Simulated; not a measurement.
Mo(CtBu)(OH)3 (C5H12MoO3). Total charge 0; triplet. Geometry PBE-D4/def2-SVP, that of the neutral singlet.

| atom | x (Å) | y (Å) | z (Å) |
| --- | --- | --- | --- |
| Mo1 | -0.4868 | 1.1867 | 1.8262 |
| C2 | -0.1092 | 0.2757 | 0.4011 |
| C3 | 0.2146 | -0.5498 | -0.7976 |
| C4 | 1.2385 | 0.2074 | -1.6732 |
| C5 | 0.8167 | -1.8912 | -0.3193 |
| C6 | -1.0834 | -0.8037 | -1.5971 |
| H7 | 0.8254 | 1.1752 | -2.0237 |
| H8 | 1.5023 | -0.3969 | -2.5670 |
| H9 | 2.1677 | 0.4136 | -1.1055 |
| H10 | 1.0706 | -2.5296 | -1.1920 |
| H11 | 0.0962 | -2.4411 | 0.3182 |
| H12 | 1.7383 | -1.7232 | 0.2723 |
| H13 | -1.5305 | 0.1500 | -1.9436 |
| H14 | -1.8350 | -1.3263 | -0.9728 |
| H15 | -0.8695 | -1.4314 | -2.4882 |
| O16 | 1.0096 | 0.7497 | 2.9508 |
| H17 | 0.9847 | 1.2514 | 3.7936 |
| O18 | -2.1898 | 0.4342 | 2.3038 |
| H19 | -2.5878 | 0.9029 | 3.0684 |
| O20 | -0.5648 | 3.0211 | 1.3289 |
| H21 | -0.4078 | 3.3253 | 0.4167 |

In the def2 sets Mo takes a core potential; there is no spin–orbit coupling. At PBE0-D4/def2-TZVP a singlet of charge 0 lies 2.97 eV below the triplet at the same geometry.

(1) Estimate the α-spin orbital energies around the gap (eV) with PBE-D4/def2-TZVP, r2SCAN-D4/def2-TZVP, PBE0-D4/def2-TZVP.

Answers

(1) 
```csv
orbital,PBE-D4/def2-TZVP,r2SCAN-D4/def2-TZVP,PBE0-D4/def2-TZVP
HOMO−5,-7.88,-8.31,-9.62
HOMO−4,-7.43,-7.79,-9.02
HOMO−3,-7.08,-7.48,-8.77
HOMO−2,-6.19,-6.65,-7.80
HOMO−1,-5.81,-6.06,-7.11
HOMO,-2.11,-2.46,-3.69
LUMO,-1.81,-1.79,-1.05
LUMO+1,-1.13,-1.02,-0.40
LUMO+2,-1.08,-0.68,-0.33
LUMO+3,-0.71,-0.55,0.06
LUMO+4,-0.45,-0.16,0.41
LUMO+5,0.28,0.88,1.04
β HOMO,-5.49,-5.73,-6.73
β LUMO,-4.83,-4.54,-3.84
```

Wall-clock times with 21 atoms in the input: PBE-D4/def2-TZVP single point, 55 s; r2SCAN-D4/def2-TZVP single point, 1.9 min; PBE0-D4/def2-TZVP single point, 1.9 min. They ran on 4 threads of Arm Neoverse N1. Launch command: `dft run in.yaml --threads 4 --pin off --events-out ev --progress --plain --max-ram 4787MiB`. The times give a sense of scale, and aren't a controlled comparison. The hosts were shared with other jobs. The program was a development build.
